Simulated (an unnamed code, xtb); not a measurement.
Ranking isomers of C6H9BO

9 gas-phase structures of C6H9BO, from a drawn sample of its isomers (lower ones may exist). Each was relaxed with GFN2-xTB; where two conformers were screened, the lower at r2SCAN-D4/def2-SVP is listed:

A. `C=C[C@@H]1COBC1=C`, a singlet
B. `CCBc1ccco1`, a singlet
C. `C=CC#CBOCC`, a singlet
D. `CB1C=C(C)C(=O)C1`, a singlet
E. `C=CB1CC=CCO1`, a singlet
F. `CCBc1ccoc1`, a singlet
G. `CC#C[C@@H]1BOCC1`, a singlet
H. `BC1=C(OC)C=CC1`, a singlet
I. `CB(C)c1ccco1`, a singlet

Make a reasoned guess at their ranking by r2SCAN-D4/def2-SVP single-point energy.

Calculated order at r2SCAN-D4/def2-SVP: E (0.0), D (2.6), I (5.5), A (15.6), B (19.5), F (22.9), G (23.9), C (33.7), H (42.2) kcal/mol. Less than 1 kcal/mol parts F and G, so the order within that pair means little.

Energies above the lowest of each column, in kcal/mol; the last columns are at PBE-D3(BJ)/def2-SVP geometries and were run for some of them only (a dash: not run or not comparable):

```csv
structure,GFN2-xTB,HF/STO-3G,r2SCAN-D4/def2-SVP,PBE-D3(BJ)/def2-SVP,CCSD(T)/def2-SVP + ΔMP2/def2-TZVPP
E,5.3,0.0,0.0,0.0,0.0
D,14.5,10.1,2.6,3.1,7.4
I,3.8,4.8,5.5,4.7,10.9
A,1.7,12.5,15.6,13.5,–
B,4.1,15.3,19.5,18.3,–
F,6.8,17.5,22.9,–,–
G,0.0,2.2,23.9,–,–
C,22.2,39.7,33.7,–,–
H,15.4,46.3,42.2,–,–
```

CCSD(T)/def2-SVP + ΔMP2/def2-TZVPP puts E lowest of those it was run on; GFN2-xTB picks G. Some further structures that were screened fall inside this span and aren't listed. Flexible structures stand in one conformer each, not always the lowest. E keeps a small imaginary mode. Frequencies (GFN2-xTB) were run for D, E, I alone. ΔMP2 is the change of the MP2 energy from the smaller to the larger basis.

Over these structures GFN2-xTB departs from r2SCAN-D4/def2-SVP by 10.3 kcal/mol on average once a common shift is removed. The r2SCAN-D4/def2-SVP energy: about 2 s on a shared host (unnamed code, xtb 6.7.1).

Hardware used for the timed runs behind this: 4 threads of Arm Neoverse V1. The machines were shared, and the unnamed code was a development build.
